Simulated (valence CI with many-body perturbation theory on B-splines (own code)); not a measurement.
E1 line list for W³⁺

Level of theory: configuration interaction combined with many-body perturbation theory (CI+MBPT): three valence electrons over a frozen Dirac-Fock core [Xe] 4f14, radial functions for each j: 9 s, 9 p, 10 d, 8 f, 5 g, 3 h, 1 i, with the one-electron correlation potential Σ1, the two-electron term Σ2, the three-electron term Σ3, Breit, model QED; selected CI, second order for the rest, scaled by the run's own slope (own B-spline code, finite nucleus).

Set against measurement, 53 firmly paired levels are off by 1247 cm⁻¹ on average, the worst by 2882. With 11 doubtful pairs counted in, the figures over all 64 are 1259 and 2882. The measured levels come from a selection out of J. Phys. B 45, 035001 (2012).

Lines 201 to 237 of 237 in falling wavelength, among levels below 116356 cm⁻¹, chosen from the strongest by gf and those to the six lowest levels. Wavelengths and rates use the calculated energies, and at a given line strength a rate goes as λ⁻³, so a wrong wavelength makes a wrong rate. Electric multipoles are in the length gauge with retardation, E1 and E2 with the static RPA response of the core. Weak lines are less certain than strong ones. Lines between different terms over intervals too small for the method are left out, as are lines whose strength nearly cancels. Where a level lies close to another of its J and parity, the split of strength between their lines is uncertain. The highest levels of a list are the least certain.

Where both levels of a line are paired with measured ones, from J. Phys. B 45, 035001 (2012), the wavelength that these give stands beside the calculated one, and Miss is how far the calculated wavelength lies from it. The measured values were transcribed from the pages of the source, so a misread entry can't be ruled out. A question mark means that the comparison is doubtful, for a reason given below the table.

Names give the largest LS component (configuration and term), which can be under half, so a name can repeat, a term be missing and a line seem to break the LS rules; names also repeat where a configuration has a term twice. Letters in brackets count levels of one name in rising energy.

```tsv
λ vac (Å)	λ from measured levels	Miss (%)	Upper	Lower	A (s⁻¹)	log gf	Branch %
988.4	995.6	-0.73	5d2 6p 2F°_5/2 [b]	5d3 4P_3/2 [a]	4.16e+06	-2.44	0.1
988.1	995.5	-0.74 ?	5d2 6p 2D°_3/2	5d3 4F_3/2	9.89e+07	-1.24	5.2
987.0	999.9	-1.3	5d2 6p 2F°_5/2 [a]	5d3 4F_7/2	5.31e+06	-2.33	0.3
982.7	1001	-1.9 ?	5d2 6p 4D°_3/2 [a]	5d3 4F_3/2	4.64e+07	-1.57	2.0
981.2	995.9	-1.5	5d2 6p 4D°_3/2 [b]	5d3 4F_5/2	5.85e+08	-0.47	24.6
979.0	989.2	-1.0 ?	5d2 6p 2P°_1/2	5d3 4P_1/2	2.33e+07	-2.17	1.0
977.3	990.1	-1.3	5d2 6p 2H°_9/2	5d3 4F_9/2	1.16e+08	-0.78	6.2
974.1	987.4	-1.3	5d2 6p 2S°_1/2	5d3 4F_3/2	3.28e+08	-1.03	15.5
971.0	982.7	-1.2	5d2 6p 4P°_3/2	5d3 4P_1/2	2.38e+07	-1.87	1.1
967.7	977.9	-1.0 ?	5d2 6p 2G°_7/2 [b]	5d3 4F_9/2	3.02e+07	-1.47	0.9
965.8	979.2	-1.4 ?	5d2 6p 2F°_7/2 [b]	5d3 4F_7/2	4.33e+07	-1.31	2.4
964.5	974.3	-1.0 ?	5d2 6p 2P°_1/2	5d3 4P_3/2 [a]	3.78e+06	-2.98	0.2
958.5	967.1	-0.89 ?	5d2 6p 4D°_5/2 [b]	5d3 4P_3/2 [a]	2.46e+07	-1.69	1.3
958.0	969.1	-1.1	5d2 6p 2G°_7/2 [a]	5d3 4F_5/2	6.54e+07	-1.14	3.1
958.0	968.8	-1.1	5d2 6p 4D°_5/2 [a]	5d3 4F_3/2	7.71e+04	-4.20	0.0
956.8	967.9	-1.1	5d2 6p 4P°_3/2	5d3 4P_3/2 [a]	7.47e+06	-2.39	0.4
956.6	968.8	-1.3	5d2 6p 2F°_5/2 [a]	5d3 4F_5/2	2.42e+07	-1.70	1.4
953.3	966.1	-1.3	5d2 6p 2H°_9/2	5d3 4F_7/2	3.45e+07	-1.33	1.8
950.4	962.3	-1.2	5d2 6p 2F°_5/2 [b]	5d3 4F_7/2	1.46e+08	-0.92	5.2
949.5	964.5	-1.6	5d2 6p 4D°_1/2 [b]	5d3 4F_3/2	2.51e+06	-3.17	0.2
949.0	962.0	-1.4	5d2 6p 4D°_3/2 [b]	5d3 4F_3/2	1.57e+08	-1.07	6.6
944.1	954.5	-1.1 ?	5d2 6p 2G°_7/2 [b]	5d3 4F_7/2	3.62e+06	-2.41	0.1
936.7	949.4	-1.3 ?	5d2 6p 2F°_7/2 [b]	5d3 4F_5/2	1.81e+04	-4.72	0.0
935.6	948.9	-1.4	5d2 6p 4D°_3/2 [c]	5d3 4F_5/2	5.85e+06	-2.51	0.3
927.0	940.3	-1.4	5d2 6p 4S°_3/2	5d3 4F_5/2	2.14e+07	-1.96	1.0
926.0	936.7	-1.1	5d2 6p 2F°_5/2 [a]	5d3 4F_3/2	1.66e+07	-1.89	1.0
922.7	935.7	-1.4 ?	5d2 6p 4D°_5/2 [b]	5d3 4F_7/2	8.31e+06	-2.20	0.5
922.2	933.5	-1.2	5d2 6p 2F°_5/2 [b]	5d3 4F_5/2	6.13e+07	-1.33	2.2
916.3	926.1	-1.1 ?	5d2 6p 2G°_7/2 [b]	5d3 4F_5/2	3.42e+06	-2.46	0.1
906.2	918.1	-1.3	5d2 6p 4D°_3/2 [c]	5d3 4F_3/2	9.80e+06	-2.32	0.6
898.2	910.1	-1.3	5d2 6p 4S°_3/2	5d3 4F_3/2	3.10e+07	-1.82	1.4
896.1	908.4	-1.4 ?	5d2 6p 4D°_5/2 [b]	5d3 4F_5/2	8.87e+05	-3.19	0.0
894.7	909.1	-1.6	5d2 6p 4P°_3/2	5d3 4F_5/2	1.19e+07	-2.24	0.6
893.7	903.7	-1.1	5d2 6p 2F°_5/2 [b]	5d3 4F_3/2	4.97e+04	-4.45	0.0
874.2	886.0	-1.3 ?	5d2 6p 2P°_1/2	5d3 4F_3/2	1.81e+07	-2.38	0.8
869.2	880.1	-1.2 ?	5d2 6p 4D°_5/2 [b]	5d3 4F_3/2	4.06e+05	-3.56	0.0
867.8	880.8	-1.5	5d2 6p 4P°_3/2	5d3 4F_3/2	2.46e+07	-1.95	1.2
```

Over the 23 lines with a measured wavelength and no question mark the mean size of the miss is 1.3 %, the median 1.3 % and the largest 1.6 %. With the 14 doubtful ones counted in, the figures over all 37 are 1.2 %, 1.3 % and 1.9 %.

Doubtful pairings, in cm⁻¹ above the measured ground level. Weight is the share of the computed level that has the source's configuration and term, or its configuration where the label shows no term; it is summed over the four largest components and can fall short. A dash means that none of the four has the name.

```tsv
Level	Label in the source	Measured	Computed	Difference	Weight %	Doubt
5d2 6p 2D°_3/2	5d2(3F) 6p 2D°	100449.9	101201.2	+751	51	several other levels of its configuration are doubtful pairs
5d2 6p 4D°_3/2 [a]	5d2(1D) 6p 2D°	99867.2	101757.9	+1891	10	the computed level leads with another term; another computed level of its J and parity would differ by only +1334
5d2 6p 2F°_7/2 [b]	5d2(1G) 6p 2G°	108872.0	110216.2	+1344	–	the computed level leads with another term
5d2 6p 2G°_7/2 [b]	5d2(3F) 6p 4D°	111515.2	112591.5	+1076	27	the computed level leads with another term
5d2 6p 2P°_1/2	5d2(3P) 6p 4P°	112861.2	114396.7	+1536	35	the computed level leads with another term
5d2 6p 4D°_5/2 [b]	5d2(3F) 6p 2D°	113621.0	115052.8	+1432	27	the computed level leads with another term
```

Time and hardware: the run behind this took 3.1 min on one thread of Intel Xeon at 2.3 GHz. The host was shared with other jobs, which can slow a run.
